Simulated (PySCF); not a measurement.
The same groups moved round the core (azulene methoxy). Gas-phase values, no solvent. One relaxed conformer stands for each flexible species; it need not be the lowest. Strings in code marks are SMILES.

The LUMO from two functionals at the same geometries (PBE0-D4/def2-SVP), both in PySCF: PBE-D3(BJ)/def2-TZVP and B3LYP-D3(BJ)/def2-TZVP. B3LYP has the VWN-RPA correlation part, as in Gaussian. 

```
species                                     PBE-D3(BJ)/def2-TZVP (eV)
------------------------------------------  -------------------------
`COc1cc2cccccc-2c1` (C–O–C–C torsion 0°)                        -2.50
`c1(OC)ccc2cccc-2cc1` (C–O–C–C torsion 0°)                      -2.46
`COc1cccc2cccc-2c1` (C–O–C–C torsion 180°)                      -2.79
```

Problem. What does B3LYP-D3(BJ)/def2-TZVP give for each?

Solution. 
- `COc1cc2cccccc-2c1` (C–O–C–C torsion 0°): -1.93
- `c1(OC)ccc2cccc-2cc1` (C–O–C–C torsion 0°): -1.88
- `COc1cccc2cccc-2c1` (C–O–C–C torsion 180°): -2.22
Over these rows, drawn at random from the members with no instability flagged (it was tested for open shells, ions and some series alone), PBE minus B3LYP-D3(BJ): mean -0.57 eV, from -0.58 eV to -0.57 eV.
